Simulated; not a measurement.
All-electron atom: neutral copernicium in [Rn] 5f14 6d10 7s2 (a chosen configuration; the ground configuration is not known). Calculated with a radial shooting solver on a logarithmic mesh with Libxc functionals: scalar-relativistic Kohn-Sham, PBE, spin-polarised, spherical densities, point nucleus.

Normalised radial functions P(r) = r R(r), r in bohr:

r	5f	6p	6d
0.0009719	0.0000	0.0059	0.0000
0.001546	0.0000	0.0118	0.0001
0.002478	0.0000	0.0237	0.0003
0.003941	0.0000	0.0459	0.0009
0.006268	0.0001	0.0853	0.0030
0.00997	0.0006	0.1462	0.0094
0.01586	0.0029	0.2150	0.0273
0.02542	0.0141	0.2283	0.0719
0.04043	0.0582	0.0711	0.1506
0.0643	0.1979	-0.2369	0.2124
0.1023	0.4967	-0.2431	0.0936
0.1639	0.7610	0.3197	-0.2261
0.2607	0.3277	0.1889	-0.1624
0.4147	-0.8350	-0.6148	0.3679
0.6595	-1.3127	0.2179	0.1276
1.057	-0.6997	1.1225	-0.6934
1.682	-0.1580	0.5790	-0.7948
2.675	-0.0135	0.0905	-0.4061
4.254	-0.0003	0.0035	-0.1135
6.819	0.0000	0.0000	-0.0144

5f: eigenvalue -72.361 eV, 1 radial node at r = 0.301 bohr, <r> = 0.710 bohr, 90 % of the charge inside 1.07 bohr. 6p: eigenvalue -61.017 eV, 4 radial nodes at r = 0.0453, 0.128, 0.287, 0.615 bohr, <r> = 1.17 bohr, 90 % of the charge inside 1.67 bohr. 6d: eigenvalue -8.016 eV, 3 radial nodes at r = 0.118, 0.302, 0.709 bohr, <r> = 1.75 bohr, 90 % of the charge inside 2.69 bohr.

Time and hardware: the run behind this took 0.57 s on one thread (processor not recorded).
